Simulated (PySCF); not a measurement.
C3H12OSi2. Atoms are numbered in the order given.

```xyz
18

C     -1.7379    -1.3108    -0.9306
Si    -1.3292     0.3923    -0.2283
C     -2.6879     0.9546     0.9531
C      0.3380     0.3490     0.6688
Si     1.7821    -0.3165    -0.3284
O      3.2671     0.0135     0.3721
H     -2.7228    -1.3081    -1.4253
H     -1.7633    -2.0691    -0.1304
H     -0.9896    -1.6325    -1.6728
H     -1.2268     1.3702    -1.3559
H     -3.6611     1.0134     0.4388
H     -2.7916     0.2492     1.7943
H     -2.4654     1.9497     1.3712
H      0.5820     1.3778     0.9900
H      0.2218    -0.2543     1.5880
H      1.5983    -1.7912    -0.5079
H      1.8363     0.3373    -1.6623
H      3.4314    -0.3672     1.2424
```
Charge 0, spin multiplicity 1.

Coordinates come from a B3LYP-D3(BJ)/def2-SVP optimisation. The structure was generated by enumeration, and PubChem lists no compound with its InChIKey, so it may never have been made. Other conformers were not sampled.

All values below come from PBE/def2-TZVP in PySCF.

ESP charges are fitted to the potential on shells at 1.4 to 2.0 van der Waals radii. Atomic charges (e):

```
atom  ESP fit    IAO  meta-Löwdin
----  -------  -----  -----------
C1      -0.79  -0.73        -0.60
Si2      0.90   0.93         0.76
C3      -0.91  -0.73        -0.60
C4      -0.64  -0.86        -0.71
Si5      0.56   0.97         0.82
O6      -0.64  -0.77        -0.73
H7       0.19   0.16         0.13
H8       0.20   0.15         0.13
H9       0.17   0.16         0.13
H10     -0.19  -0.14        -0.11
H11      0.22   0.16         0.13
H12      0.22   0.15         0.13
H13      0.21   0.16         0.13
H14      0.16   0.17         0.14
H15      0.16   0.16         0.13
H16     -0.13  -0.16        -0.13
H17     -0.09  -0.13        -0.10
H18      0.41   0.36         0.34
```

Question: Give the Mayer and Wiberg (Löwdin basis) orders of the bonds. (Estimate from the structure and the level; the computed values follow.)

Answer: 
```csv
bond,Mayer,Wiberg
C1–Si2,1.00,1.19
Si2–C3,1.00,1.19
Si2–C4,0.96,1.12
C4–Si5,0.98,1.20
Si5–O6,1.19,1.68
C1–H7,0.95,0.90
C1–H8,0.94,0.90
C1–H9,0.95,0.90
Si2–H10,0.95,0.88
C3–H11,0.95,0.90
C3–H12,0.94,0.90
C3–H13,0.95,0.90
C4–H14,0.91,0.83
C4–H15,0.91,0.83
Si5–H16,0.92,0.92
Si5–H17,0.94,0.92
O6–H18,0.89,1.03
```
